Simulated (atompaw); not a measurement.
## Logarithmic derivatives: actinium, PAW (atompaw)

- Element: actinium
- Generator: atompaw 4.2.0.5
- Type: PAW
- Functional: LDA (PW92)
- Relativity: scalar-relativistic
- Frozen core: [Xe] 4f14 5d10
- Valence charge: 11
- Reference configuration: 6s2 6p6 6d1 7s2 7p0
- Partial waves: 6s (bound): rc 2.05 bohr; 7s (bound): rc 3.00 bohr; 6p (bound): rc 2.50 bohr; 7p (bound, empty): rc 3.00 bohr; 6d (bound): rc 3.00 bohr; 6d channel at 1.5 Ry: rc 2.95 bohr; 5f channel at 0.1 Ry: rc 3.00 bohr; 5f channel at 2.55 Ry: rc 3.00 bohr
- Local potential: troulliermartins scheme with l = 4 at 0.5 Ry, radius 2.45 bohr
- Core correction: smooth core density matched at 2.50 bohr
- Augmentation charge: sinc compensation charge, radius 2.30 bohr; PAW radius 3.00 bohr; waves and projectors: custom polynom2 7 10 vanderbiltortho

The phase is arctan(r·u′/u) with u = r·R(r), unwrapped; energies in Ry, scanned from -5 to 5 Ry. A pole is an energy at which the radial function vanishes at the test radius. The pseudo phase is shifted by a multiple of π to meet the all-electron one at the reference energy, and phase errors are pseudo minus all-electron; the curves can meet again beyond the range given. Levels narrower than the energy grid can be missing from the lists of poles.

```tsv
channel	radius (bohr)	reference energy (Ry)	poles, all-electron	poles, pseudo	unbroken range about the reference energy with phases within 0.05 rad	phase error 1 Ry above the reference energy (rad)
s	3.01	-0.30	-2.89, 3.02	-2.89, 0.02, 3.43	below -0.1	-2.869
p	3.01	-0.09	-1.12, 4.81	-1.13, 1.26	below 0.6	-0.842
d	3.01	-0.17	1.14	1.14, 4.68	below 3.1	-0.000
f	3.01	0.10	0.24, 4.31	0.25, 4.95	0.0 to 1.2	+0.046
```

Phases in the s channel:

| E (Ry) | all-electron | pseudo |
| --- | --- | --- |
| -5.00 | 1.394 | 1.389 |
| -4.52 | 1.377 | 1.371 |
| -4.04 | 1.351 | 1.344 |
| -3.56 | 1.291 | 1.281 |
| -3.08 | -0.556 | -0.578 |
| -2.60 | -1.707 | -1.713 |
| -2.12 | -1.778 | -1.787 |
| -1.64 | -1.834 | -1.844 |
| -1.16 | -1.907 | -1.918 |
| -0.68 | -2.034 | -2.042 |
| -0.20 | -2.329 | -2.334 |
| 0.28 | -3.210 | -5.995 |
| 0.76 | -4.124 | -7.020 |
| 1.24 | -4.434 | -7.457 |
| 1.72 | -4.564 | -7.633 |
| 2.20 | -4.636 | -7.726 |
| 2.68 | -4.685 | -7.786 |
| 3.16 | -4.723 | -7.831 |
| 3.64 | -4.756 | -7.871 |
| 4.12 | -4.788 | -7.911 |
| 4.60 | -4.824 | -7.958 |

Run time: the atompaw run behind this took 7.9 s of wall time on one thread (processor not recorded).
